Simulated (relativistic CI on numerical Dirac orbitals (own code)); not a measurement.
One change at a time: Bh72+

Base calculation: Dirac-Coulomb-Breit CI, KLI orbitals optimised for each configuration, a model potential for QED, unscaled Slater integrals.

Configuration list (outside the closed core [Ar] 3d10): 4s2 4p5, 4s2 4p4 4d, 4s 4p6, 4s2 4p4 4f, 4s 4p5 4d, 4s 4p5 4f, 4s2 4p3 4d 4f, 4s 4p4 4d2, 4p6 4d, 4p6 4f, 4s 4p4 4f2, 4s2 4p4 5s, 4p5 4d 4f, 4s2 4p3 4f 5s, 4s2 4p4 5p, 4s 4p4 4d 5s, 4p6 5s, 4s2 4p4 5d, 4s 4p5 5s, 4s2 4p4 5f, 4s2 4p4 5g, 4s 4p5 5p, 4p5 4f 5s, 4s 4p5 5d, 4s2 4p4 6s, 4s 4p5 5f, 4s2 4p4 6p, 4s2 4p3 4d2, 4s2 4p2 4d3, 4s2 4p2 4d2 4f, 4s 4p3 4d3, 4s 4p3 4d2 4f, 4s2 4p2 4d2 5s, 4p5 4d2, 4p4 4d3, 4p4 4d2 4f, 4p4 4d2 5s, 4p5 4d 5s, 4p4 4d 4f 5s, 4p4 4d 5s2, 4s2 4p3 5s2, 4s2 4p2 4d 5s2, 4s2 4p2 4f 5s2, 4s 4p3 4d 5s2, 4s 4p3 4f 5s2. Double excitations out of closed p, d and f shells are left out; levels of such configurations are missing from the list, as are those of other unlisted configurations, and high levels can miss mixing partners. These lack a partner that the ground configuration has and come out too high: 4s2 4p4 5p, 4s2 4p4 5d, 4s 4p5 5s, 4s2 4p4 5f, 4s2 4p4 5g.

Variants: (1) valence Slater integrals scaled by 0.9; (2) QED terms removed; (3) configuration mixing switched off. Shifts of the energy above 4s2 4p5 2P°_3/2, in eV, for the lowest level and the first level of each name with at least 55 % of one term (blank where a level changes its place among those of its configuration and J or its character, or is not in the variant):

```json
{"Level": "4s2 4p5 2P°_3/2", "Base": "0.000", "Δ(1)": "0.000", "Δ(2)": "0.000", "Δ(3)": "0.000"}
{"Level": "4s2 4p4 4d 4F_9/2", "Base": "408.880", "Δ(1)": "+0.978", "Δ(2)": "+1.246", "Δ(3)": "-0.824"}
{"Level": "4s2 4p4 4d 2P_1/2", "Base": "417.013", "Δ(1)": "+0.351", "Δ(2)": "+1.257", "Δ(3)": "+1.084"}
{"Level": "4s2 4p4 4d 2D_5/2", "Base": "431.258", "Δ(1)": "-1.137", "Δ(2)": "+1.248", "Δ(3)": "-0.151"}
{"Level": "4s2 4p5 2P°_1/2", "Base": "710.756", "Δ(1)": "+0.757", "Δ(2)": "+0.335", "Δ(3)": "+3.749"}
{"Level": "4s2 4p4 4f 4G°_11/2", "Base": "777.738", "Δ(1)": "+0.574", "Δ(2)": "+1.433", "Δ(3)": "-0.397"}
{"Level": "4s2 4p4 4f 2F°_7/2", "Base": "787.423", "Δ(1)": "-0.591", "Δ(2)": "+1.479", "Δ(3)": "-0.358"}
{"Level": "4s 4p6 2S_1/2", "Base": "924.236", "Δ(1)": "+2.470", "Δ(2)": "+4.779", "Δ(3)": "+14.476"}
{"Level": "4s2 4p4 4d 4D_1/2", "Base": "977.051", "Δ(1)": "+2.666", "Δ(2)": "+1.671", "Δ(3)": "+0.684"}
```

At this charge energies of transitions that change n are usually good to better than 1 %, and those within a shell (Δn = 0) to a few per cent.

Ionisation energy from the two ground configurations alone: base 5637.72 eV; QED terms removed 5639.01 eV. The NIST ASD value (theoretical) is 5640 eV.

LS names give the leading component of a level, which can be under half, so a name can repeat, a term be missing and a line seem to break the LS rules.

Timing: 4 timed runs behind this took 13 to 15 s of wall time each, on one thread of AMD EPYC 7B13 (Zen 3). The hosts were shared with other jobs, which can slow a run.
